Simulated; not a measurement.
`F[C@H]1C[C@@H]1[AlH2]` + NH₃ → `[NH2][AlH2]` + `FC1CC1`  (ligand exchange at the Al–C bond)

Calculated with an electronic-structure code (gas phase, PBE0-D4/def2-TZVP geometries, no zero-point term in ΔE). CBS: MP2 limit from def2 TZ/QZ plus the TZ coupled-cluster correction, frozen cores. This one scheme is used for every species. Functionals use def2-TZVPP. HSE06 is defined as in plane-wave codes.

```
      level  ΔE (eV)
LDA (SPW92)    -0.98
  r2SCAN-D4    -0.99
   HSE06-D4    -0.94
   BHLYP-D4    -1.03
```

Problem. What does CCSD(T)/CBS give? (An estimate is asked.)

Solution. The program gave: -0.96 eV. The listed levels differ from it by -0.02, -0.03, 0.02, -0.07 eV.

Problem. What do rigid-rotor, harmonic-oscillator terms from PBE0-D4/def2-TZVP frequencies (298.15 K, 1 bar) make of the CCSD(T)/CBS value? (An estimate is asked.)

Solution. The calculation gave: ΔZPE = +0.04 eV, ΔH = -0.96 eV, ΔS = -1 J/(mol·K), ΔG = -0.95 eV.

Largest T1 diagnostic among the species: 0.011.

In def2-TZVPP, CCSD(T) changes the Hartree–Fock value by +0.13 eV (the triples alone add +0.02 eV) and MP2 changes it by +0.13 eV. At CCSD(T), def2-SVP lies −0.05 eV from the extrapolated value and def2-TZVPP −0.01 eV. From BLYP to BHLYP (50 % exact exchange), in def2-TZVPP and without D4, ΔE moves by −0.04 eV.

CCSD(T)/CBS has its own doubt, a few kJ/mol and more with outer-core shells, so smaller differences from it don't rank the levels.

Wall-clock times of runs on species here (4 to 11 atoms): CCSD(T)/def2-SVP single point (4 runs), 0.51 to 2.5 s each; BHLYP-D4/def2-TZVPP single point (4 runs), 0.97 to 2.5 s each; PBE0-D4/def2-TZVP relaxation (4 runs), 2.4 to 25 s each; PBE0-D4/def2-TZVP vibrational analysis (4 runs), 7.5 s to 1.7 min each. They ran on 2 to 4 threads of AMD EPYC 7R13 or Arm Neoverse V2 (where recorded). Some hosts were shared, and the program was a development build.
